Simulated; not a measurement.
Reaction (atomization): `C[C@@H]1[O][Ge@@H]1[OH]` → 2 C• + Ge• + 6 H• + 2 O•

Isolated molecules relaxed with PBE0-D4/def2-TZVP; ΔE leaves out vibrations. CCSD(T)/CBS is the MP2 limit (def2-TZVPP, def2-QZVPP) plus CCSD(T) − MP2 in def2-TZVPP, frozen cores. This one scheme is used for every species, atoms too. DFT in def2-TZVPP. B3LYP here is the variant with VWN-RPA as its local correlation; programs differ in this. No spin–orbit coupling; open shells (•) take unrestricted orbitals. Spin–orbit coupling would lower the free atoms: a little for C, O; clearly for Ge. Bonds to Ge are less sure, by a few kJ/mol each and by 10 to 20 or more in all where they break to atoms, as the def2 sets lack core-valence functions. Scalar relativity is left out up to krypton. One conformer a species, not always the lowest.

`C[C@@H]1[O][Ge@@H]1[OH]`:

Z-matrix (Å, degrees):
```
C
C 1 1.498
H 1 1.095 2 109.6
H 1 1.092 2 112.2 3 119.4
H 1 1.093 2 110.7 3 -119.4
O 2 1.450 1 115.3 3 -65.8
Ge 2 1.899 1 123.6 3 -140.3
H 2 1.093 1 113.3 3 66.0
O 7 1.766 2 122.4 1 12.0
H 7 1.521 2 130.4 1 -165.9
H 9 0.961 7 112.1 2 16.5
```

```csv
level,ΔE (kJ/mol),difference from CCSD(T)/CBS
PBE-D4,4142.9,81.3
B2PLYP,3995.7,-65.9
PBE,4122.0,60.4
B3LYP,3985.2,-76.4
HF/def2-TZVPP,2780.3,-1281.3
MP2/def2-TZVPP,4042.9,-18.7
SCS-MP2/def2-TZVPP,4005.6,-56.0
CCSD/def2-TZVPP,3877.6,-184.0
HF/CBS(def2),2786.3,-1275.3
MP2/CBS(def2),4150.4,88.8
CCSD(T)/CBS,4061.6,0
```

Largest T1 diagnostic among the species: 0.014.

The D4 term adds +33.6 kJ/mol with B3LYP and +17.6 kJ/mol with PBE0; it sums over pairs of atoms, weighted by their polarisabilities, and B3LYP, whose exchange is more repulsive, gets the larger term. In def2-TZVPP, CCSD(T) changes the Hartree–Fock value by +1173.8 kJ/mol (the triples alone add +76.5 kJ/mol) and MP2 changes it by +1262.6 kJ/mol; breaking electron pairs costs correlation energy, which Hartree–Fock lacks. From PBE to PBE0 (25 % exact exchange), in def2-TZVPP and without D4, ΔE moves by −103.1 kJ/mol: exact exchange takes away binding that semilocal exchange gives to molecules.

For atomizations the MP2-based limit and the directly extrapolated one differ by several kJ/mol either way, and by 10 to 25 for some Ge, Se and Sn compounds, so smaller differences from it don't rank the levels.

Wall-clock times of runs on species here (11 atoms): PBE-D4/def2-TZVPP single point, 2.5 s; PBE0-D4/def2-TZVPP single point, 3.1 s; MP2/def2-QZVPP single point, 26 s; PBE0-D4/def2-TZVP relaxation, 81 s; CCSD(T)/def2-TZVPP single point, 4.5 min. They ran on 4 threads of Arm Neoverse V2. The hosts were shared, and the program was a development build.
